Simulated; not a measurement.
Reactions of `ClBBr`.

Program: an electronic-structure code. Geometries: PBE0-D4/def2-TZVP. ΔE: electronic, gas phase. CCSD(T)/CBS adds triple-zeta CCSD(T) − MP2 to the extrapolated MP2 energy (def2 sets, frozen cores). This one scheme is used for every species, atoms too. DFT in def2-TZVPP. Open shells (•) are unrestricted, without spin–orbit coupling. For Br outer-core shells are correlated without core-valence functions, so the limit isn't a true one: a few kJ/mol of doubt a bond, and 10 to 20 or more in all where bonds break to atoms. Scalar relativity is left out up to krypton. Each species was taken in one conformer, which may not be the lowest.

| reaction | PBE0-D4 (kcal/mol) | B2PLYP (kcal/mol) | ωB97X-V (kcal/mol) | HF/CBS(def2) (kcal/mol) | CCSD(T)/CBS(def2) (kcal/mol) |
| --- | --- | --- | --- | --- | --- |
| `ClBBr` + NH₃ → `NBCl` + HBr | -14.0 | -14.5 | -14.6 | -15.9 | -13.1 |
| `ClBBr` + H• → `Cl[B]Br`• + H₂ | 0.2 | -0.8 | 1.6 | 3.7 | -0.4 |
| `ClBBr` + `BC[SiH3]` → `BC([SiH3])BCl` + HBr | 9.3 | 11.6 | 10.1 | 13.8 | 10.0 |
| `ClBBr` + `[CH3]`• → `Cl[B]Br`• + CH₄ | -4.9 | -3.4 | -3.2 | 2.2 | -3.2 |
| `ClBBr` + H₂S → `SBCl` + HBr | -1.8 | -1.1 | -1.2 | 0.0 | -0.6 |
| `ClBBr` + `CC(C)(O)F` → `CC(O)(F)BCl` + `CBr` | 32.3 | 32.0 | 31.6 | 31.8 | 33.1 |

Largest T1 diagnostic: 0.013, for `SBCl`.

Wall-clock times of runs on species here (2 to 12 atoms): PBE0-D4/def2-TZVPP single point (15 runs), 0.05 to 4.6 s each; PBE0-D4/def2-TZVP vibrational analysis (13 runs), 0.15 s to 2.4 min each. They ran on 2 to 4 threads of AMD EPYC 7R13 or Arm Neoverse V1 (where recorded). Some hosts were shared, so the times are rough. The program was a development build.
